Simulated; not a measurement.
Results of a calculation; reference values are marked as such.
Rh VIII, 38 electrons, occupied as [Ar] 3d10 4s2 4p5 4d3 (not the ground configuration). Level of theory: Dirac Kohn-Sham, Wu-Cohen GGA, spin-unpolarised, spherical densities, finite nucleus; open shells fill j = l - 1/2 first; Fermi nuclear charge, rms radius 4.4945 fm (a radial shooting solver on a logarithmic mesh with Libxc functionals).

Unscreened Slater integrals over Kohn-Sham orbitals (cm^-1). Large and small components are both included. Empty in this configuration: 4d5/2.

\begin{tabular}{lr}
integral & value \\ \hline
F0(4d3/2,4d3/2) & 170150 \\
F2(4d3/2,4d3/2) & 87798 \\
F0(4d3/2,4p3/2) & 180930 \\
F2(4d3/2,4p3/2) & 93182 \\
G1(4d3/2,4p3/2) & 118290 \\
G3(4d3/2,4p3/2) & 73730 \\
F0(4d3/2,4p1/2) & 182640 \\
G1(4d3/2,4p1/2) & 118270 \\
F0(4d3/2,4s1/2) & 186530 \\
G2(4d3/2,4s1/2) & 89756 \\
F0(4d3/2,4d5/2) & 169600 \\
F2(4d3/2,4d5/2) & 87532 \\
G2(4d3/2,4d5/2) & 87482 \\
G4(4d3/2,4d5/2) & 58572 \\
F0(4p3/2,4p3/2) & 194380 \\
F2(4p3/2,4p3/2) & 102920 \\
F0(4p3/2,4p1/2) & 196570 \\
G2(4p3/2,4p1/2) & 103800 \\
F0(4p3/2,4s1/2) & 201510 \\
G1(4p3/2,4s1/2) & 137290 \\
F0(4p3/2,4d5/2) & 180250 \\
F2(4p3/2,4d5/2) & 92717 \\
G1(4p3/2,4d5/2) & 117600 \\
G3(4p3/2,4d5/2) & 73281 \\
F0(4p1/2,4p1/2) & 198870 \\
F0(4p1/2,4s1/2) & 204030 \\
G1(4p1/2,4s1/2) & 139800 \\
F0(4p1/2,4d5/2) & 181940 \\
G3(4p1/2,4d5/2) & 73024 \\
F0(4s1/2,4s1/2) & 209700 \\
F0(4s1/2,4d5/2) & 185770 \\
G2(4s1/2,4d5/2) & 88960 \\
F0(4d5/2,4d5/2) & 169060 \\
F2(4d5/2,4d5/2) & 87277 \\
F4(4d5/2,4d5/2) & 58437 \\
\end{tabular}

The run behind this took 0.11 s of wall time on one thread of Arm Neoverse V2. The host was shared with other jobs.
